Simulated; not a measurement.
Someone proposes this structure and relaxes it. Ga(Me)(NH2) (intended: SMILES [CH3][Ga][NH2]), bond Ga1-C2 stretched by 1.4 A.

```xyz
8

Ga     0.7175     0.0099     1.6245
C     -0.4907     1.5755    -1.3499
H     -1.4603     2.0332    -1.1596
H     -0.5894     0.7842    -2.0903
H      0.2092     2.3312    -1.7004
N      0.6976    -1.8828     1.4712
H     -0.0888    -2.3305     1.0040
H      1.0049    -2.5207     2.2006
```
Charge 0, spin multiplicity 2.

**Question.** What does the optimisation end at, by PBE0/def2-TZVP, unrestricted?

**Answer.** After 34 energy evaluations the energy has fallen by 37.8 kcal/mol and the intended bonds are there. Against the start: Newly counted as bonds: Ga1–C2 (3.57 → 2.00 Å). The end point (Cs): minimum.

Final geometry:
```xyz
8

Ga     0.3857     0.4148     0.8864
C     -0.3201     1.1301    -0.8393
H     -1.1854     1.7681    -0.6526
H     -0.6128     0.2992    -1.4858
H      0.4458     1.7265    -1.3375
N      0.4221    -1.4051     1.1001
H      0.1085    -2.0624     0.4024
H      0.7563    -1.8713     1.9264
```

At the end point <S²> = 0.75. Bonds are judged by distance (1.2 times the sum of covalent radii, 1.32 for bridging hydrogen, 1.5 where pieces are held stiffly; atoms across a flat four-ring of two O, N, S or halogen bridges, and doubly bridged s-block atoms, are not joined).
